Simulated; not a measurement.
Reaction (redistribution): `[SiH3][AlH][Br]` + `[F][Al]([F])[S][AlH2]` → `[AlH2][S][AlH][SiH3]` + `[F][Al]([F])[Br]`

Gas-phase electronic energies from the program, PBE0-D4/def2-TZVP geometries. CBS: MP2 limit from def2 TZ/QZ plus the TZ coupled-cluster correction, frozen cores. Functionals use def2-TZVPP. For Br outer-core shells are correlated without core-valence functions, which leaves a few kJ/mol of doubt a bond. Scalar relativity is left out up to krypton. One conformer a species, not always the lowest. Close contacts that the SMILES don't draw, and that count in the energies: Al···F 1.99 Å in `[F][Al]([F])[S][AlH2]`; H···Al 2.01 Å in `[AlH2][S][AlH][SiH3]`.

Question: Is it downhill or uphill in electronic energy at CCSD(T)/CBS, and by how much? (An estimate is asked.)

Answer: the program gave: Uphill: ΔE = +23.2 kJ/mol.

Question: What do these levels give: BHLYP-D4, LC-ωPBE, RPA@PBE/def2-TZVPP, MP2/def2-SVP, CCSD/def2-SVP, HF/CBS(def2)? (Best estimate.)

Answer: The calculation gave: BHLYP-D4 25.5, LC-ωPBE 24.1, RPA@PBE/def2-TZVPP 27.2, MP2/def2-SVP 44.4, CCSD/def2-SVP 45.4, HF/CBS(def2) 37.9 kJ/mol.

Largest T1 diagnostic among the species: 0.013.

At CCSD(T), def2-SVP lies +20.5 kJ/mol from the extrapolated value and def2-TZVPP +0.8 kJ/mol. From BLYP to BHLYP (50 % exact exchange), in def2-TZVPP and without D4, ΔE moves by +3.0 kJ/mol.

Wall-clock times of runs on species here (4 to 10 atoms): CCSD(T)/def2-SVP single point (4 runs), 1.7 to 4.2 s each; PBE0-D4/def2-TZVP vibrational analysis (4 runs), 28 s to 4.4 min each. They ran on 2 threads of AMD EPYC 7B13 or Arm Neoverse V1 (where recorded). Some hosts were shared, so the times are rough. The program was a development build.
